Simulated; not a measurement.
Bh II, 106 electrons, occupied as [Rn] 5f14 6d4 7s2. Method: Dirac Kohn-Sham, PBE, spin-unpolarised, spherical densities, finite nucleus; open shells are shared between the two j in proportion to 2j + 1; Fermi nuclear charge, rms radius 5.97 fm (estimated from 0.836 A^(1/3) + 0.57 fm); computed with a radial shooting solver on a logarithmic mesh with Libxc functionals.

X-ray form factor f0, the Fourier transform of the density (f0(0) = 106):

| sin(theta)/lambda (1/angstrom) | f0 (electrons) |
|---|---|
| 0.05 | 104.709 |
| 0.1 | 101.279 |
| 0.15 | 96.656 |
| 0.2 | 91.653 |
| 0.25 | 86.699 |
| 0.3 | 81.950 |
| 0.4 | 73.222 |
| 0.5 | 65.630 |
| 0.6 | 59.207 |
| 0.8 | 49.355 |
| 1 | 42.335 |
| 1.25 | 35.919 |
| 1.5 | 30.924 |
| 2 | 23.086 |

Time and hardware: the calculation behind this took 0.23 s on one thread (processor not recorded).
